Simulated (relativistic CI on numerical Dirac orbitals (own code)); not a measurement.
## What each ingredient does to the levels of Am5+

Base calculation: Dirac-Coulomb-Breit CI, orbitals from a KLI potential per configuration, model QED (radiative potential, 1s self-energy scaled to tabulated hydrogen-like ionisation energies), valence Slater integrals scaled by 0.85, P86 correlation energy added to each configuration.

Configuration list (outside the closed core [Rn]): 5f4, 5f2.6d2, 5f3.6d, 5f3.7s, 5f3.5g, 5f3.7p, 5f3.7d, 5f3.6f, 5f2.7s2, 5f2.7p2. Levels of other configurations are missing.

Variants: (1) valence Slater integrals scaled by 0.75; (2) Slater integrals left unscaled; (3) QED terms removed. Shifts of the energy above 5f4 5I_4, in cm⁻¹, for the lowest level and the first level of each name with at least 55 % of one term (blank where a level changes its place among those of its configuration and J or its character, or is not in the variant):

| Level | Base | Δ(1) | Δ(2) | Δ(3) |
| --- | --- | --- | --- | --- |
| 5f4 5I_4 | 0.0 | 0.0 | 0.0 | 0.0 |
| 5f4 5I_5 | 5691.2 | +214.0 | -248.6 | -29.2 |
| 5f4 5I_6 | 10496.8 | +125.5 | -171.0 | -46.0 |
| 5f4 5I_7 | 14285.9 | -220.1 | +200.4 | -50.9 |
| 5f4 5F_1 | 15118.6 | -987.4 | +1556.9 | -24.4 |
| 5f4 5F_3 | 17829.8 | -1206.7 | +1830.9 | -28.4 |
| 5f4 5G_2 | 19145.6 | -1495.8 | +2309.8 | -22.8 |
| 5f4 5S_2 | 19801.5 | -1230.3 | +1914.2 | -35.3 |
| 5f4 3K_6 | 21226.8 | -1068.8 | +1769.3 | -45.5 |
| 5f4 5F_4 | 23689.4 | -1113.2 | +1722.5 | -54.7 |
| 5f4 5G_4 | 27427.2 | -1497.8 | +2354.1 | -55.4 |
| 5f4 3P_1 | 30023.0 | -1699.2 | +2674.5 | -58.0 |
| 5f4 3L_8 | 32048.3 | -1860.0 | +2914.9 | -62.2 |
| 5f4 3M_9 | 32567.1 | -1992.7 | +3102.5 | -60.3 |
| 5f4 5D_1 | 34268.7 | -2954.9 | +4436.8 | -33.3 |
| 5f4 5D_2 | 37614.9 | -2736.8 | +4089.1 | -54.0 |
| 5f4 3I_7 | 37666.1 | -2511.6 | +3852.6 | -62.0 |
| 5f4 3M_10 | 39204.3 | -2429.3 | +3691.6 | -72.6 |
| 5f4 3F_3 | 41318.3 | -2497.3 |  | -74.6 |
| 5f4 3L_9 | 41664.0 | -1916.6 | +3020.8 | -98.2 |

At this charge configurations can still be misplaced by up to about 7 % of their energy. Levels and lines within the n = 5 or 6 shells can be off by up to 10 % or somewhat more, and those that change n by about 2 %, since core polarisation is missing.

Ionisation energy from the two ground configurations alone: base 69.52 eV; valence Slater integrals scaled by 0.75 69.4 eV; Slater integrals left unscaled 69.69 eV; QED terms removed 69.48 eV. The NIST ASD value (theoretical) is 67.9 eV. The gap of more than 2 % comes from missing correlation, or from a tabulated value that is itself an estimate.

LS names give the leading component of a level, which can be under half, so a name can repeat, a term be missing and a line seem to break the LS rules.

Run times: 4 timed runs behind this took 3.3 to 3.8 s of wall time each, on one thread (processor not recorded).
